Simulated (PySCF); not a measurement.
Isomers of C5H8. All species are isolated molecules in the gas phase. One relaxed conformer stands for each flexible species; it need not be the lowest. Strings in code marks are SMILES.

Computed with PBE-D3(BJ)/def2-TZVP // B3LYP-D3(BJ)/def2-TZVP run with PySCF 2.14.0. All candidates: neutral, multiplicity 1. 

```yaml
HOMO–LUMO gap: 3.95 eV
HOMO: -5.50 eV
LUMO: -1.55 eV
```

Problem. Name which member has these values.
A. `CC1=C[C@@H]1C`
B. `C=C/C=C/C` (C–C–C–C torsion 180°)
C. `CC1(C)C=C1`
D. `C=CCC=C` (C–C–C–C torsion 117°, C–C–C–C torsion 117°)

Solution. B, `C=C/C=C/C` (C–C–C–C torsion 180°). The others give `C=CCC=C` (C–C–C–C torsion 117°, C–C–C–C torsion 117°): 5.11 eV, -6.27 eV, -1.17 eV; `CC1(C)C=C1`: 5.15 eV, -6.07 eV, -0.92 eV; `CC1=C[C@@H]1C`: 5.18 eV, -5.70 eV, -0.53 eV
